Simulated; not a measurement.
Gas-phase electronic energies from the program, PBE0-D4/def2-TZVP geometries. CBS: MP2 limit from def2 TZ/QZ plus the TZ coupled-cluster correction, frozen cores. This one scheme is used for every species. Functionals use def2-TZVPP. HSE06 is defined as in plane-wave codes. For Br outer-core shells are correlated without core-valence functions, which leaves a few kJ/mol of doubt a bond. Scalar relativity is left out up to krypton. Each species was taken in one conformer, which may not be the lowest.

Reaction (ligand exchange at a Zn–Br bond): `[CH3][Zn][Br]` + `[SiH3]N[SiH3]` → `[CH3][Zn][N]([SiH3])[SiH3]` + HBr

`[CH3][Zn][Br]`:

```xyz
6

C     0.020    0.684    0.468
Zn   -0.026   -0.908   -0.621
Br   -0.079   -2.763   -1.889
H     0.093    0.418    1.524
H    -0.889    1.270    0.318
H     0.881    1.299    0.202
```

`[SiH3]N[SiH3]`:

```xyz
10

Si    1.204    0.987   -0.114
N     0.357   -0.516   -0.085
Si   -1.328   -0.807    0.151
H     0.263    2.036    0.350
H     1.691    1.343   -1.476
H     2.394    0.944    0.779
H     0.915   -1.334   -0.289
H    -1.943    0.473    0.580
H    -1.547   -1.847    1.193
H    -2.006   -1.278   -1.089
```

`[CH3][Zn][N]([SiH3])[SiH3]`:

```xyz
14

C    -0.875   -1.075   -2.705
Zn   -0.323   -0.394   -0.993
N     0.210    0.259    0.650
Si    1.877    0.164    1.053
Si   -0.993    0.924    1.681
H    -0.024   -1.509   -3.234
H    -1.292   -0.276   -3.321
H    -1.635   -1.849   -2.583
H     2.123   -0.656    2.274
H     2.485    1.504    1.292
H     2.604   -0.475   -0.084
H    -2.317    0.811    1.000
H    -0.755    2.365    1.983
H    -1.084    0.209    2.986
```

HBr:

Cartesian coordinates in Å:
```
Br -0.261 0.184 0.634
H 0.261 -0.184 -0.634
```

Is it downhill or uphill in electronic energy at CCSD(T)/CBS, and by how much? (Best estimate.)

The program gave: Uphill: ΔE = +110.8 kJ/mol.

What do these levels give: B97M-V, PBE0-D4, r2SCANh-D4, r2SCAN0-D4, HSE06-D4, PBE0? (Best estimate.)

The program gave: B97M-V 109.2, PBE0-D4 114.3, r2SCANh-D4 112.8, r2SCAN0-D4 117.4, HSE06-D4 114.6, PBE0 119.8 kJ/mol.

Largest T1 diagnostic among the species: 0.014.

At CCSD(T), def2-SVP lies −14.1 kJ/mol from the extrapolated value and def2-TZVPP −8.4 kJ/mol. In def2-TZVPP, CCSD(T) changes the Hartree–Fock value by −44.5 kJ/mol (the triples alone add −6.3 kJ/mol) and MP2 changes it by −46.2 kJ/mol.

Wall-clock times of runs on species here (2 to 14 atoms): CCSD(T)/def2-SVP single point (2 runs), 0.45 to 3.7 s each on 2 threads; r2SCANh-D4/def2-TZVPP single point (4 runs), 0.85 to 7 s each on 2 to 4 threads, plus one NVIDIA H100 GPU for one of the runs; CCSD(T)/def2-TZVPP single point (2 runs), 0.89 to 13 s each on 2 threads, plus one NVIDIA H100 GPU for one of the runs; PBE0-D4/def2-TZVP vibrational analysis (4 runs), 3.5 s to 2.8 min each on 2 to 4 threads, plus one NVIDIA H100 GPU for one of the runs. They ran on AMD EPYC 7R13 or Arm Neoverse V1 (where recorded). Some hosts and some GPUs were shared, and the program was a development build.
